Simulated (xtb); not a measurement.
C4H10BO3, charge -1, singlet, at a GFN2-xTB geometry (a state made from the parent by changing its charge); GFN0-xTB in xtb.

The xtb input:
```
$ xtb mol.xyz --gfn 0 --chrg -1 --json

# file mol.xyz
18

C     -3.26261614    -0.56582763    -0.16694160
C     -2.32174130     0.63244116     0.02188148
O     -1.11347288     0.45950418    -0.63171982
B     -0.00499610    -0.02704256     0.19772690
O     -0.00985833    -0.22043756     1.44745393
O      1.11241867    -0.24184755    -0.72964608
C      2.31449291    -0.60703497    -0.14778705
C      3.28194474     0.57816771    -0.02031026
H     -4.21583913    -0.38898045     0.33242504
H     -3.43824839    -0.73980813    -1.22727908
H     -2.78977802    -1.44760489     0.25682350
H     -2.14822407     0.77225908     1.10092651
H     -2.80881659     1.54089258    -0.37898644
H      2.78439080    -1.38973032    -0.77260667
H      2.13290651    -1.02067232     0.85713264
H      4.22878189     0.25624760     0.41449614
H      2.82827336     1.33137375     0.61819856
H      3.46635318     1.01700560    -0.99952435
```

The log (banner, timings and long lists left out):

```
   ID    Z sym.   atoms
    1    6 C      1, 2, 7, 8
    2    8 O      3, 5, 6
    3    5 B      4
    4    1 H      9-18

           -------------------------------------------------
          |                Calculation Setup                |
           -------------------------------------------------

           -------------------------------------------------
          |                 G F N 0 - x T B                 |
           -------------------------------------------------

          ...................................................
          :                      SETUP                      :
          :.................................................:
          :  # basis functions                  52          :
          :  # atomic orbitals                  52          :
          :  # shells                           36          :
          :  # electrons                        48          :
          :  electronic temp.          300.0000000     K    :
          :  accuracy                    1.0000000          :
          :  -> integral cutoff          0.2500000E+02      :
          :  -> integral neglect         0.1000000E-07      :
          ...................................................

         :::::::::::::::::::::::::::::::::::::::::::::::::::::
         ::                     SUMMARY                     ::
         :::::::::::::::::::::::::::::::::::::::::::::::::::::
         :: total energy             -26.738905520398 Eh    ::
         :: gradient norm              0.092731157924 Eh/a0 ::
         :: HOMO-LUMO gap              6.576374312449 eV    ::
         ::.................................................::
         :: H0 energy                -25.705000555553 Eh    ::
         :: repulsion energy           0.268278352559 Eh    ::
         :: electrostat energy        -1.235032287796 Eh    ::
         :: -> Gsolv                   0.000000000000 Eh    ::
         ::    -> Gsasa                0.000000000000 Eh    ::
         ::    -> Gshift               0.000000000000 Eh    ::
         :: dispersion energy         -0.005602507154 Eh    ::
         :: short-range corr.         -0.061548522453 Eh    ::
         :: add. restraining           0.000000000000 Eh    ::
         :: total charge              -1.000000000000 e     ::
         :::::::::::::::::::::::::::::::::::::::::::::::::::::

           -------------------------------------------------
          |                Property Printout                |
           -------------------------------------------------

    * Orbital Energies and Occupations

         #    Occupation            Energy/Eh            Energy/eV
      -------------------------------------------------------------
         1        2.0000           -0.6763371             -18.4041
       ...           ...                  ...                  ...
        12        2.0000           -0.5230335             -14.2325
        13        2.0000           -0.5154023             -14.0248
        14        2.0000           -0.5136322             -13.9766
        15        2.0000           -0.5113861             -13.9155
        16        2.0000           -0.5047396             -13.7347
        17        2.0000           -0.4922529             -13.3949
        18        2.0000           -0.4886655             -13.2973
        19        2.0000           -0.4630120             -12.5992
        20        2.0000           -0.4530143             -12.3271
        21        2.0000           -0.4341630             -11.8142
        22        2.0000           -0.4223227             -11.4920
        23        2.0000           -0.4189678             -11.4007
        24        2.0000           -0.4128505             -11.2342 (HOMO)
        25                         -0.1711732              -4.6579 (LUMO)
        26                         -0.1534969              -4.1769
        27                         -0.1520203              -4.1367
        28                         -0.1198248              -3.2606
        29                         -0.1175497              -3.1987
        30                         -0.1040289              -2.8308
        31                         -0.1023293              -2.7845
        32                         -0.0952441              -2.5917
        33                         -0.0871614              -2.3718
        34                         -0.0788654              -2.1460
        35                         -0.0670810              -1.8254
       ...                                ...                  ...
        52                          0.4209408              11.4544
      -------------------------------------------------------------
                  HL-Gap            0.2416773 Eh            6.5764 eV
             Fermi-level            0.0000000 Eh            0.0000 eV

     #   Z          covCN         q      C6AA      α(0)
     1   6 C        3.749    -0.407    32.946     8.284
     2   6 C        3.690     0.163    20.287     6.520
     3   8 O        1.632    -0.357    19.887     6.032
     4   5 B        2.386     0.298    33.841    10.292
     5   8 O        0.789    -0.579    25.556     6.782
     6   8 O        1.632    -0.356    19.874     6.030
     7   6 C        3.690     0.161    20.317     6.524
     8   6 C        3.749    -0.407    32.939     8.284
     9   1 H        0.924     0.040     2.451     2.448
    10   1 H        0.925     0.076     2.019     2.222
    11   1 H        0.925     0.108     1.714     2.047
    12   1 H        0.923     0.045     2.389     2.417
    13   1 H        0.922    -0.027     3.576     2.957
    14   1 H        0.922    -0.026     3.559     2.950
    15   1 H        0.923     0.047     2.358     2.402
    16   1 H        0.924     0.040     2.452     2.449
    17   1 H        0.925     0.105     1.736     2.060
    18   1 H        0.925     0.076     2.022     2.224

 Mol. C6AA /au·bohr⁶  :       3084.535579
 Mol. C8AA /au·bohr⁸  :      68885.908515
 Mol. α(0) /au        :         82.923795

Wiberg/Mayer (AO) data.
largest (>0.10) Wiberg bond orders for each atom

 ---------------------------------------------------------------------------
     #   Z sym  total        # sym  WBO       # sym  WBO       # sym  WBO
 ---------------------------------------------------------------------------
     1   6 C    3.980 --     2 C    1.009     9 H    0.982    11 H    0.982
                            10 H    0.981
     2   6 C    3.956 --     1 C    1.009     3 O    0.996    13 H    0.972
                            12 H    0.970
     3   8 O    2.047 --     2 C    0.996     4 B    0.891
     4   5 B    3.206 --     5 O    1.383     3 O    0.891     6 O    0.891
     5   8 O    1.547 --     4 B    1.383
     6   8 O    2.046 --     7 C    0.996     4 B    0.891
     7   6 C    3.956 --     8 C    1.009     6 O    0.996    14 H    0.972
                            15 H    0.970
     8   6 C    3.980 --     7 C    1.009    16 H    0.982    17 H    0.982
                            18 H    0.981
     9   1 H    0.980 --     1 C    0.982
    10   1 H    0.987 --     1 C    0.981
    11   1 H    0.986 --     1 C    0.982
    12   1 H    0.999 --     2 C    0.970
    13   1 H    1.002 --     2 C    0.972
    14   1 H    1.002 --     7 C    0.972
    15   1 H    0.999 --     7 C    0.970
    16   1 H    0.980 --     8 C    0.982
    17   1 H    0.986 --     8 C    0.982
    18   1 H    0.987 --     8 C    0.981
 ---------------------------------------------------------------------------

Topologies differ in total number of bonds
Writing topology from bond orders to xtbtopo.mol

 dipole moment from electron density (au)
     X       Y       Z
   0.0078   0.1846  -1.2241  total (Debye):    3.147

           -------------------------------------------------
          | TOTAL ENERGY              -26.738905520398 Eh   |
          | GRADIENT NORM               0.092731157924 Eh/α |
          | HOMO-LUMO GAP               6.576374312449 eV   |
           -------------------------------------------------

normal termination of xtb
```
